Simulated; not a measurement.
Reactions of CH₆SSiSn, SMILES `S=C[SiH2][SnH3]`.

Program: an electronic-structure code. Geometries: PBE0-D4/def2-TZVP. ΔE: electronic, gas phase. CCSD(T)/CBS is the MP2 limit (def2-TZVPP, def2-QZVPP) plus CCSD(T) − MP2 in def2-TZVPP, frozen cores. This one scheme is used for every species. DFT in def2-TZVPP. def2 core potentials past Kr. For Se, Sn outer-core shells are correlated without core-valence functions, which leaves a few kJ/mol of doubt a bond. Scalar relativity is left out up to krypton. One conformer a species, not always the lowest. Close contacts that the SMILES don't draw, and that count in the energies: Sn···O 2.65 Å in `CC(=O)[O][SnH3]`.

| reaction | CCSD(T)/CBS(def2) (eV) |
| --- | --- |
| `S=C[SiH2][SnH3]` + CH₄ → `C[SiH2][SnH3]` + `C=S` | 0.11 |
| `S=C[SiH2][SnH3]` + SiH₄ → `[SiH3][SiH2][SnH3]` + `C=S` | -0.08 |
| `S=C[SiH2][SnH3]` + `O=C[SeH]` → `S=C[SiH2][SeH]` + `O=[CH][SnH3]` | ? |
| `S=C[SiH2][SnH3]` + `CO[SiH3]` → `CO[SiH2][SnH3]` + `[SiH3]C=S` | 0.12 |
| `S=C[SiH2][SnH3]` + H₂S → `S=C[SiH2]S` + `[SnH4]` | ? |
| `S=C[SiH2][SnH3]` + `C[SeH]` → `C[Se][SnH3]` + `[SiH3]C=S` | -0.47 |
| `S=C[SiH2][SnH3]` + `CC(=O)O` → `CC(=O)[O][SnH3]` + `[SiH3]C=S` | -0.17 |
| `S=C[SiH2][SnH3]` + HCl → `[Cl][SnH3]` + `[SiH3]C=S` | -0.60 |
| `S=C[SiH2][SnH3]` + `OC(O)=CF` → `OC(O)=[CH][SnH3]` + `F[SiH2]C=S` | ? |

Q: Fill in the missing values. (Best estimate.)

A: the program gave: `S=C[SiH2][SnH3]` + `O=C[SeH]` → `S=C[SiH2][SeH]` + `O=[CH][SnH3]`: -0.06 eV; `S=C[SiH2][SnH3]` + H₂S → `S=C[SiH2]S` + `[SnH4]`: -0.27 eV; `S=C[SiH2][SnH3]` + `OC(O)=CF` → `OC(O)=[CH][SnH3]` + `F[SiH2]C=S`: -2.14 eV.

Largest T1 diagnostic: 0.016, for `C=S`.

Wall times of runs on species here (2 to 12 atoms): PBE0-D4/def2-TZVPP single point (24 runs), 0.2 to 3.9 s each; MP2/def2-QZVPP single point (18 runs), 4.4 to 27 s each; PBE0-D4/def2-TZVP relaxation (24 runs), 0.6 s to 2.6 min each; PBE0-D4/def2-TZVP vibrational analysis (20 runs), 1.5 s to 2.5 min each. They ran on 2 to 4 threads of various AMD EPYC, Arm Neoverse and Intel Xeon processors (where recorded). Some hosts were shared, so the times are rough. The program was a development build.
